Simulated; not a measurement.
Exchange energies: the exact (Fock) value of the Kohn-Sham orbitals and density-functional approximations, as 100 (|E| - |E exact|)/|E exact|, negative where the magnitude is too small. Species: As [Ar] 3d10 4s2 4p3; Te+ [Kr] 4d10 5s2 5p3; Os3+ [Xe] 4f14 5d5; Og [Rn] 5f14 6d10 7s2 7p6. All-electron calculation, non-relativistic Kohn-Sham, PBE, spin-polarised, spherical densities, point nucleus. Program: a radial shooting solver on a logarithmic mesh with Libxc functionals. Every spin shell is full or empty, so the densities are truly spherical. Functionals are evaluated on that one density, not self-consistently.

exact (hartree): As -81.3857; Te+ -168.586; Os3+ -316.204; Og -645.760
LDA: As -5.61; Te+ -4.79; Os3+ -3.84; Og -3.22
PBE: As -0.29; Te+ -0.44; Os3+ -0.28; Og -0.36
revPBE: As -0.09; Te+ -0.30; Os3+ -0.19; Og -0.30
PW91: As +0.14; Te+ -0.02; Os3+ +0.11; Og 0.00
PW86: As +0.22; Te+ -0.22; Os3+ -0.30; Og -0.54
AM05: As -5.13; Te+ -4.47; Os3+ -3.63; Og -3.09
EV93: As +0.20; Te+ -0.33; Os3+ -0.42; Og -0.64
revTPSS: As -0.67; Te+ -0.93; Os3+ -0.84; Og -0.90
SCAN: As +0.33; Te+ +0.16; Os3+ +0.11; Og -0.09
Tao-Mo: As -0.52; Te+ -0.82; Os3+ -0.77; Og -0.85

Time and hardware: 4 timed runs behind this needed 0.18 to 0.35 s of wall time each, on one thread of Arm Neoverse V2. The hosts were shared, so the times are rough.
